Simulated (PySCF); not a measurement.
PySCF input file for dichloro(silylmethyl)silane (CH6Cl2Si2), SMILES [SiH3]C[SiH](Cl)Cl, ωB97X/def2-TZVP. Coordinates come from a PBE0-D3(BJ)/def2-SVP optimisation. A frequency run showed that this geometry is not a minimum. One conformer was computed; it need not be the lowest.

```python
import numpy as np
from pyscf import gto, scf, dft, lo
from pyscf.data import radii
from pyscf.prop.polarizability import rks as pol

mol = gto.M(
    atom='''
    Si   -1.70890733   -1.55656712    0.45174618
    C    -0.35157140   -1.28155423   -0.83653654
    Si    0.72253060    0.21372118   -0.61692898
    Cl   -0.44735304    1.91249985   -0.66259741
    Cl    1.67615183    0.11245292    1.20982067
    H    -2.47487528   -2.78983406    0.09809209
    H    -2.64186514   -0.39286465    0.47064380
    H    -1.10518936   -1.72996934    1.80465770
    H    -0.82167019   -1.21155727   -1.83334717
    H     0.30673629   -2.16812036   -0.84871142
    H     1.76598711    0.35731709   -1.66235181
    ''',
    basis='def2-TZVP',
    charge=0,
    spin=0,
    max_memory=1600,
    verbose=4,
)
mf = dft.RKS(mol, xc='wb97x').density_fit(auxbasis='def2-universal-jkfit')
mf.grids.level = 3
mf.conv_tol = 1e-10
mf.max_cycle = 100
mf.kernel()
mf.analyze()

# [left out here: the lines that compute and print the populations, bond orders and multipoles]
```

It prints:

```
PySCF version 2.14.0

[INPUT] verbose = 4
[INPUT] num. atoms = 11
[INPUT] num. electrons = 74
[INPUT] charge = 0
[INPUT] spin (= nelec alpha-beta = 2S) = 0
[INPUT] symmetry False subgroup None
[INPUT] Mole.unit = angstrom
[INPUT] Symbol           X                Y                Z      unit          X                Y                Z       unit  Magmom
[INPUT]  1 Si    -1.708907330000  -1.556567120000   0.451746180000 AA   -3.229366825962  -2.941485551303   0.853676558018 Bohr   0.0
[INPUT]  2 C     -0.351571400000  -1.281554230000  -0.836536540000 AA   -0.664373659230  -2.421786508478  -1.580824953791 Bohr   0.0
[INPUT]  3 Si     0.722530600000   0.213721180000  -0.616928980000 AA    1.365384950618   0.403874497219  -1.165826810507 Bohr   0.0
[INPUT]  4 Cl    -0.447353040000   1.912499850000  -0.662597410000 AA   -0.845374726592   3.614100929772  -1.252127635746 Bohr   0.0
[INPUT]  5 Cl     1.676151830000   0.112452920000   1.209820670000 AA    3.167467901889   0.212505220708   2.286229726138 Bohr   0.0
[INPUT]  6 H     -2.474875280000  -2.789834060000   0.098092090000 AA   -4.676836471656  -5.272022306383   0.185367185086 Bohr   0.0
[INPUT]  7 H     -2.641865140000  -0.392864650000   0.470643800000 AA   -4.992401572636  -0.742406592523   0.889387884225 Bohr   0.0
[INPUT]  8 H     -1.105189360000  -1.729969340000   1.804657700000 AA   -2.088505206183  -3.269168256495   3.410308801587 Bohr   0.0
[INPUT]  9 H     -0.821670190000  -1.211557270000  -1.833347170000 AA   -1.552731623819  -2.289511424526  -3.464524042546 Bohr   0.0
[INPUT] 10 H      0.306736290000  -2.168120360000  -0.848711420000 AA    0.579647580565  -4.097153685493  -1.603832142591 Bohr   0.0
[INPUT] 11 H      1.765987110000   0.357317090000  -1.662351810000 AA    3.337231977412   0.675231439727  -3.141389643575 Bohr   0.0

nuclear repulsion = 427.846497322282
number of shells = 87
number of NR pGTOs = 346
number of NR cGTOs = 215
basis = def2-TZVP
ecp = {}


[settings echo left out]
init E= -1541.42752473519
  HOMO = -0.337370212278465  LUMO = 0.0220207586919226  gap/eV = 9.77953
cycle= 1 E= -1541.203614019  delta_E= 0.224  |g|= 0.435  |ddm|= 2.44
  HOMO = -0.407778442569721  LUMO = 0.0580483958556713  gap/eV = 12.67579
cycle= 2 E= -1541.23576269616  delta_E= -0.0321  |g|= 0.331  |ddm|= 0.621
  HOMO = -0.410976912139293  LUMO = 0.0823121855667838  gap/eV = 13.42308
cycle= 3 E= -1541.25989743238  delta_E= -0.0241  |g|= 0.0346  |ddm|= 0.254
  HOMO = -0.412748062021536  LUMO = 0.0848688903333594  gap/eV = 13.54085
cycle= 4 E= -1541.26028100665  delta_E= -0.000384  |g|= 0.0118  |ddm|= 0.0455
  HOMO = -0.411356302805619  LUMO = 0.0858364507010131  gap/eV = 13.52930
cycle= 5 E= -1541.26032250816  delta_E= -4.15e-05  |g|= 0.0045  |ddm|= 0.0162
  HOMO = -0.412048418623808  LUMO = 0.0855164737863238  gap/eV = 13.53943
cycle= 6 E= -1541.26032861979  delta_E= -6.11e-06  |g|= 0.00094  |ddm|= 0.00455
  HOMO = -0.412015190017028  LUMO = 0.085548538983317  gap/eV = 13.53940
cycle= 7 E= -1541.26032896941  delta_E= -3.5e-07  |g|= 0.000335  |ddm|= 0.00137
  HOMO = -0.412030237815894  LUMO = 0.0855396868721195  gap/eV = 13.53957
cycle= 8 E= -1541.26032901599  delta_E= -4.66e-08  |g|= 6.12e-05  |ddm|= 0.000571
  HOMO = -0.412029812050691  LUMO = 0.0855417382152628  gap/eV = 13.53961
cycle= 9 E= -1541.26032901905  delta_E= -3.06e-09  |g|= 1.52e-05  |ddm|= 0.000179
  HOMO = -0.412029314422396  LUMO = 0.0855418014732826  gap/eV = 13.53960
cycle= 10 E= -1541.26032901916  delta_E= -1.16e-10  |g|= 4.33e-06  |ddm|= 3.01e-05
  HOMO = -0.412029474256673  LUMO = 0.0855416938193953  gap/eV = 13.53960
cycle= 11 E= -1541.26032901917  delta_E= -1.05e-11  |g|= 9.46e-07  |ddm|= 9.13e-06
  HOMO = -0.412029335027929  LUMO = 0.0855417762268058  gap/eV = 13.53960
Extra cycle  E= -1541.26032901917  delta_E= -9.09e-13  |g|= 5.14e-07  |ddm|= 1.77e-06
converged SCF energy = -1541.26032901917
**** SCF Summaries ****
Total Energy =                       -1541.260329019173241
Nuclear Repulsion Energy =             427.846497322282289
One-electron Energy =                -2981.670790981244863
Two-electron Energy =                 1012.563964639789560
Two-electron Coulomb Energy =         1118.666199805495125
DFT Exchange-Correlation Energy =     -106.102235165705522
HOMO-LUMO gap [eV] =                    13.539599580752958
**** MO energy ****
MO #1   energy= -101.496116164386  occ= 2
MO #2   energy= -101.496067774791  occ= 2
MO #3   energy= -66.1895051258078  occ= 2
MO #4   energy= -66.118772750785   occ= 2
MO #5   energy= -10.2677749601395  occ= 2
MO #6   energy= -9.54742908566601  occ= 2
MO #7   energy= -9.54738148150268  occ= 2
MO #8   energy= -7.30564497422729  occ= 2
MO #9   energy= -7.3055946870055   occ= 2
MO #10  energy= -7.30037361053492  occ= 2
MO #11  energy= -7.30032981138881  occ= 2
MO #12  energy= -7.30017169078462  occ= 2
MO #13  energy= -7.30012261921355  occ= 2
MO #14  energy= -5.44369164227431  occ= 2
MO #15  energy= -5.38098483144829  occ= 2
[...]
pop of  1 C 3s            0.00093
pop of  1 C 4s            0.00376
pop of  1 C 5s            0.00031
pop of  1 C 2px           1.20734
pop of  1 C 2py           1.19329
pop of  1 C 2pz           1.19151
pop of  1 C 3px           0.00166
pop of  1 C 3py           0.00160
pop of  1 C 3pz           0.00183
pop of  1 C 4px           0.00137
pop of  1 C 4py           0.00106
pop of  1 C 4pz           0.00085
pop of  1 C 3dxy          0.00153
pop of  1 C 3dyz          0.00062
pop of  1 C 3dz^2         0.00094
pop of  1 C 3dxz          0.00120
pop of  1 C 3dx2-y2       0.00060
pop of  1 C 4dxy          0.00034
pop of  1 C 4dyz          0.00033
pop of  1 C 4dz^2         0.00035
pop of  1 C 4dxz          0.00033
pop of  1 C 4dx2-y2       0.00037
pop of  1 C 4f-3          0.00010
pop of  1 C 4f-2          0.00014
pop of  1 C 4f-1          0.00007
pop of  1 C 4f+0          0.00020
pop of  1 C 4f+1          0.00100
pop of  1 C 4f+2          0.00006
pop of  1 C 4f+3          0.00077
pop of  2 Si 1s           1.99999
pop of  2 Si 2s           1.99971
pop of  2 Si 3s           0.99038
pop of  2 Si 4s           0.00630
pop of  2 Si 5s           0.00023
pop of  2 Si 2px          1.99987
pop of  2 Si 2py          1.99987
pop of  2 Si 2pz          1.99986
pop of  2 Si 3px          0.71240
pop of  2 Si 3py          0.62228
pop of  2 Si 3pz          0.65915
pop of  2 Si 4px          0.01127
pop of  2 Si 4py          0.01210
pop of  2 Si 4pz          0.01214
pop of  2 Si 5px          0.00083
pop of  2 Si 5py          0.00109
pop of  2 Si 5pz          0.00071
pop of  2 Si 6px          0.00007
pop of  2 Si 6py          0.00008
pop of  2 Si 6pz          0.00004
pop of  2 Si 3dxy         0.01171
pop of  2 Si 3dyz         0.01040
pop of  2 Si 3dz^2        0.01226
pop of  2 Si 3dxz         0.01365
pop of  2 Si 3dx2-y2      0.00956
pop of  2 Si 4dxy         0.00289
pop of  2 Si 4dyz         0.00098
pop of  2 Si 4dz^2        0.00210
pop of  2 Si 4dxz         0.00457
pop of  2 Si 4dx2-y2      0.00220
pop of  2 Si 4f-3         0.00076
pop of  2 Si 4f-2         0.00098
pop of  2 Si 4f-1         0.00041
pop of  2 Si 4f+0         0.00096
pop of  2 Si 4f+1         0.00194
pop of  2 Si 4f+2         0.00024
pop of  2 Si 4f+3         0.00131
pop of  3 Cl 1s           1.99999
pop of  3 Cl 2s           1.99974
pop of  3 Cl 3s           1.85110
pop of  3 Cl 4s           0.00129
pop of  3 Cl 5s           0.00018
pop of  3 Cl 2px          1.99993
pop of  3 Cl 2py          1.99992
pop of  3 Cl 2pz          1.99993
pop of  3 Cl 3px          1.80873
pop of  3 Cl 3py          1.68341
pop of  3 Cl 3pz          1.92563
pop of  3 Cl 4px          0.00211
pop of  3 Cl 4py          0.00198
pop of  3 Cl 4pz          0.00150
pop of  3 Cl 5px          0.00030
pop of  3 Cl 5py          0.00045
pop of  3 Cl 5pz          0.00012
pop of  3 Cl 6px          0.00015
pop of  3 Cl 6py          0.00012
pop of  3 Cl 6pz          0.00011
pop of  3 Cl 3dxy         0.00933
pop of  3 Cl 3dyz         0.00283
pop of  3 Cl 3dz^2        0.00354
pop of  3 Cl 3dxz         0.00117
pop of  3 Cl 3dx2-y2      0.00431
pop of  3 Cl 4dxy         0.00044
pop of  3 Cl 4dyz         0.00038
pop of  3 Cl 4dz^2        0.00019
pop of  3 Cl 4dxz         0.00013
pop of  3 Cl 4dx2-y2      0.00044
pop of  3 Cl 4f-3         0.00036
pop of  3 Cl 4f-2         0.00021
pop of  3 Cl 4f-1         0.00028
pop of  3 Cl 4f+0         0.00014
pop of  3 Cl 4f+1         0.00015
pop of  3 Cl 4f+2         0.00006
pop of  3 Cl 4f+3         0.00064
pop of  4 Cl 1s           1.99999
pop of  4 Cl 2s           1.99974
pop of  4 Cl 3s           1.85111
pop of  4 Cl 4s           0.00129
pop of  4 Cl 5s           0.00018
pop of  4 Cl 2px          1.99993
pop of  4 Cl 2py          1.99993
pop of  4 Cl 2pz          1.99992
pop of  4 Cl 3px          1.85371
pop of  4 Cl 3py          1.92591
pop of  4 Cl 3pz          1.63816
pop of  4 Cl 4px          0.00175
pop of  4 Cl 4py          0.00144
pop of  4 Cl 4pz          0.00240
pop of  4 Cl 5px          0.00021
pop of  4 Cl 5py          0.00012
pop of  4 Cl 5pz          0.00054
pop of  4 Cl 6px          0.00012
pop of  4 Cl 6py          0.00011
pop of  4 Cl 6pz          0.00016
pop of  4 Cl 3dxy         0.00085
pop of  4 Cl 3dyz         0.00310
pop of  4 Cl 3dz^2        0.00798
pop of  4 Cl 3dxz         0.00801
pop of  4 Cl 3dx2-y2      0.00124
pop of  4 Cl 4dxy         0.00008
pop of  4 Cl 4dyz         0.00036
pop of  4 Cl 4dz^2        0.00051
pop of  4 Cl 4dxz         0.00045
pop of  4 Cl 4dx2-y2      0.00017
pop of  4 Cl 4f-3         0.00002
pop of  4 Cl 4f-2         0.00017
pop of  4 Cl 4f-1         0.00021
pop of  4 Cl 4f+0         0.00042
pop of  4 Cl 4f+1         0.00073
pop of  4 Cl 4f+2         0.00024
pop of  4 Cl 4f+3         0.00003
pop of  5 H 1s            1.09148
pop of  5 H 2s            0.00263
pop of  5 H 3s            0.00052
pop of  5 H 2px           0.00109
pop of  5 H 2py           0.00279
pop of  5 H 2pz           0.00028
pop of  6 H 1s            1.08802
pop of  6 H 2s            0.00266
pop of  6 H 3s            0.00053
pop of  6 H 2px           0.00164
pop of  6 H 2py           0.00267
pop of  6 H 2pz           0.00004
pop of  7 H 1s            1.08804
pop of  7 H 2s            0.00266
pop of  7 H 3s            0.00052
pop of  7 H 2px           0.00077
pop of  7 H 2py           0.00009
pop of  7 H 2pz           0.00348
pop of  8 H 1s            0.84864
pop of  8 H 2s            0.00364
pop of  8 H 3s            0.00214
pop of  8 H 2px           0.00020
pop of  8 H 2py           0.00006
pop of  8 H 2pz           0.00061
pop of  9 H 1s            0.84868
pop of  9 H 2s            0.00364
pop of  9 H 3s            0.00214
pop of  9 H 2px           0.00028
pop of  9 H 2py           0.00055
pop of  9 H 2pz           0.00004
pop of  10 H 1s           1.09019
pop of  10 H 2s           0.00443
pop of  10 H 3s           0.00104
pop of  10 H 2px          0.00265
pop of  10 H 2py          0.00026
pop of  10 H 2pz          0.00247
 [note: PySCF takes these on meta-Lowdin orbitals]
 ** Mulliken atomic charges  **
charge of    0Si =      0.52250
charge of    1C =     -0.71313
charge of    2Si =      0.89474
charge of    3Cl =     -0.30127
charge of    4Cl =     -0.30129
charge of    5H =     -0.09878
charge of    6H =     -0.09555
charge of    7H =     -0.09556
charge of    8H =      0.14471
charge of    9H =      0.14467
charge of   10H =     -0.10104
Dipole moment(X, Y, Z, Debye): -0.05993, -1.58409, -1.45772
Mulliken charges [ 0.2208 -0.486   0.4993 -0.2197 -0.2197 -0.038  -0.0241 -0.0243  0.1519
  0.1519 -0.0123] spin [0. 0. 0. 0. 0. 0. 0. 0. 0. 0. 0.]
lowdin charges [ 0.2489 -0.5327 -0.3635  0.2339  0.234  -0.0384 -0.0345 -0.0346  0.1597
  0.1596 -0.0324] spin [0. 0. 0. 0. 0. 0. 0. 0. 0. 0. 0.]
meta_lowdin charges [ 0.5225 -0.7131  0.8947 -0.3013 -0.3013 -0.0988 -0.0956 -0.0956  0.1447
  0.1447 -0.101 ] spin [0. 0. 0. 0. 0. 0. 0. 0. 0. 0. 0.]
IAO charges [ 0.6692 -0.8771  1.0288 -0.3251 -0.325  -0.1292 -0.1267 -0.1268  0.1724
  0.1724 -0.133 ] spin [0. 0. 0. 0. 0. 0. 0. 0. 0. 0. 0.]
bond order Si1-C2: Mayer 0.934, Wiberg (Lowdin) 1.180
bond order Si1-Si3: Mayer 0.053, Wiberg (Lowdin) 0.185
bond order C2-Si3: Mayer 1.012, Wiberg (Lowdin) 1.224
bond order Si3-Cl4: Mayer 1.174, Wiberg (Lowdin) 1.805
bond order Si3-Cl5: Mayer 1.174, Wiberg (Lowdin) 1.805
bond order Si1-H6: Mayer 0.967, Wiberg (Lowdin) 0.953
bond order Si1-H7: Mayer 0.967, Wiberg (Lowdin) 0.955
bond order Si1-H8: Mayer 0.967, Wiberg (Lowdin) 0.955
bond order C2-H9: Mayer 0.920, Wiberg (Lowdin) 0.828
bond order C2-H10: Mayer 0.920, Wiberg (Lowdin) 0.828
bond order Si3-H11: Mayer 0.955, Wiberg (Lowdin) 0.921
dipole / D [-0.0599 -1.5841 -1.4577] traceless quadrupole (Buckingham) / D A [[-1.3524 -0.5565 -1.3935]
 [-0.5565 -0.3563  2.3393]
 [-1.3935  2.3393  1.7088]]
ESP charges [ 0.2576 -0.3589  0.1468 -0.1014 -0.1019 -0.0772 -0.0525 -0.0519  0.165
  0.1643  0.0102]
Isotropic polarizability 83.6441948934
Polarizability anisotropy 6.32025748229
 [note: PySCF takes this from the diagonal elements only, so it depends on the axes; the off-diagonal elements are not small here (xy 3.46, xz 1.99, yz -3.30 bohr^3), and the rotation-invariant anisotropy is larger]
```

The run converged.

Cost: around 100 core-seconds (rough).
